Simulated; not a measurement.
A set of 12 reactions (group exchange), with CCSD(T)/CBS values in kJ/mol:

```csv
reaction,ΔE
`[CH3][Al]1[CH2]C[SiH2]1` + `C#CCCl` → `[Cl][Al]1[CH2]C[SiH2]1` + `C#CCC`,-208.2
`BC(F)F` + `C=C(F)CCl` → `BC(Cl)C(=C)F` + `FCF`,-39.1
`O[SiH](O)F` + `FC[SiH2][SiH3]` → `O[SiH](O)[SiH2][SiH3]` + `FCF`,198.1
`CC(=N)C[SiH3]` + `C#CC` → `CC#CC[SiH3]` + `CC=N`,6.5
`C/N=C\CCl` + `O[SiH](F)[AlH2]` → `O[Si](F)([AlH2])CCl` + `C=NC`,-59.8
`[CH3][SnH2][SiH2]S` + `[GaH3]` → `S[SiH2][GaH2]` + `[CH3][SnH3]`,11.7
`NBCN` + `[OH][GeH2][F]` → `N[CH2][GeH]([OH])[F]` + `BN`,-1.8
`C#CBN=C` + `OC[SeH]` → `C=NB[SeH]` + `C#CCO`,-31.1
`C[SiH2]C(O)O` + `[F][SnH3]` → `C[SiH2][SnH2][F]` + `OCO`,-59.4
`C/N=C\CCl` + GeH₄ → `C/N=[CH]\[GeH3]` + `CCl`,-12.6
`CCOB(C)F` + GeH₄ → `C[B](F)[GeH3]` + `CCO`,165.2
`[SiH3]/C=C\S` + `OCS` → `OC([SiH3])S` + `C=CS`,19.7
```

Computed with an electronic-structure code on PBE0-D4/def2-TZVP structures; ΔE is electronic, products minus reactants. CCSD(T)/CBS is the MP2 limit (def2-TZVPP, def2-QZVPP) plus CCSD(T) − MP2 in def2-TZVPP, frozen cores. This one scheme is used for every species. Double bonds are as drawn, so ΔE can hold a change between cis and trans. Functionals use def2-TZVPP. B3LYP here is the variant with VWN-RPA as its local correlation; programs differ in this. Elements past krypton have def2 core potentials. For Ga, Ge, Se, Sn outer-core shells are correlated without core-valence functions, which leaves a few kJ/mol of doubt a bond. Scalar relativity is left out up to krypton. Each species was taken in one conformer, which may not be the lowest. Close contacts that the SMILES don't draw, and that count in the energies: Cl···B 2.12 Å in `BC(Cl)C(=C)F`; Cl···Al 2.57 Å in `O[Si](F)([AlH2])CCl`.

Task: Give the mean, mean absolute and largest difference (level minus CCSD(T)/CBS, kJ/mol) for: PBE-D4, r2SCAN-D4, PBE0-D4, B3LYP-D4, B2PLYP, PBE, r2SCAN, PBE0, B3LYP, MP2/def2-TZVPP, SCS-MP2/def2-TZVPP, HF/def2-QZVPP, MP2/def2-QZVPP, MP2/CBS(def2). (An estimate is asked.)

Result: Computed: 
```csv
level,mean,mean absolute,largest
PBE-D4,-4.0,7.6,-31.7
r2SCAN-D4,-1.1,4.1,-11.2
PBE0-D4,-2.9,5.5,-23.6
B3LYP-D4,0.7,3.9,-10.5
B2PLYP,1.2,3.2,-6.7
PBE,-3.8,8.0,-29.1
r2SCAN,-1.2,4.0,-10.3
PBE0,-2.7,5.9,-21.0
B3LYP,1.1,5.2,-11.3
MP2/def2-TZVPP,0.3,3.3,-9.9
SCS-MP2/def2-TZVPP,1.7,2.7,7.3
HF/def2-QZVPP,5.9,11.2,31.5
MP2/def2-QZVPP,0.5,3.0,8.4
MP2/CBS(def2),0.2,3.1,10.0
```

The largest T1 diagnostic in the set is 0.016, for `C#CBN=C` (customary mark 0.02).

CCSD(T)/CBS is a level of theory with its own doubt, and the functionals carry their triple-zeta basis error, so these figures describe this set and don't rank the functionals.

Wall times of runs on species here (4 to 14 atoms): PBE-D4/def2-TZVPP single point (45 runs), 0.5 to 12 s each on 2 to 4 threads, plus one NVIDIA H100 GPU for one of the runs; r2SCAN-D4/def2-TZVPP single point (45 runs), 0.9 to 18 s each on 2 to 4 threads, plus one NVIDIA H100 GPU for one of the runs; MP2/def2-QZVPP single point (34 runs), 3.6 to 65 s each on 2 to 4 threads, plus one NVIDIA H100 GPU for one of the runs; PBE0-D4/def2-TZVP vibrational analysis (32 runs), 7 s to 6.2 min each on 2 to 4 threads. They ran on various AMD EPYC, Arm Neoverse and Intel Xeon processors (where recorded). Some hosts and some GPUs were shared with other jobs. The program was a development build.
